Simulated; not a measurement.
Cd, configuration [Kr] 4d10 5s2.

All-electron calculation, Dirac Kohn-Sham, PBE, spin-unpolarised, spherical densities, finite nucleus; Fermi nuclear charge, rms radius 4.6087 fm. Program: a radial shooting solver on a logarithmic mesh with Libxc functionals.

Energy parts (eV):
| part | energy |
|---|---|
| total | -152272.429 |
| kinetic | 159668.593 |
| electron-nucleus | -369443.335 |
| Hartree | 61711.531 |
| exchange-correlation | -4209.219 |

Orbitals (lengths in bohr, moments of r in powers of bohr; <r^-3> diverges for s and p1/2; r(max) is where P^2 peaks; r(90%) holds 90 % of the orbital's charge):
orbital  occ.  eigenvalue (eV)      <r^4>  r(90%)   r(max)  <r^-3>
1s1/2       2        -26508.12  4.065e-06  0.0546  0.01968       -
2s1/2       2        -3934.408  0.0007161   0.203   0.1114       -
2p1/2       2        -3662.761  0.0004648   0.182  0.08597       -
2p3/2       4        -3470.301  0.0005392   0.189  0.09031    3751
3s1/2       2        -733.3336    0.03301   0.527   0.3240       -
3p1/2       2        -624.4627    0.03246   0.526   0.3104       -
3p3/2       4        -590.0913    0.03652   0.542   0.3205   681.7
3d3/2       4        -397.4415    0.03243   0.526   0.2641   105.6
3d5/2       6        -390.4573    0.03366   0.531   0.2670   99.08
4s1/2       2        -105.8448      1.155    1.28   0.7957       -
4p1/2       2         -70.9529      1.613    1.39   0.8288       -
4p3/2       4         -65.1299      1.846    1.43   0.8537   115.3
4d3/2       4         -12.1528      8.384    2.04   0.9749   10.86
4d5/2       6         -11.4564      9.074    2.08   0.9857   10.03
5s1/2       2          -5.6597      165.1    4.42    2.335       -
5p1/2       0          -1.3050       1106    7.06    3.220       -
5p3/2       0          -1.1322       1373    7.44    3.394   3.324

The highest occupied level is 5s1/2 at -5.660 eV. The electron density at the nucleus is 1.595e+05 e/bohr^3. Summed over all electrons, <r^2> = 50.62 bohr^2, which gives a Langevin (diamagnetic) susceptibility term of -40.1 x 10^-6 cm^3/mol. The density falls to 0.001 e/bohr^3 at r = 4.38 bohr.

Timing: the calculation behind this took 0.17 s (wall time) on one thread (processor not recorded).
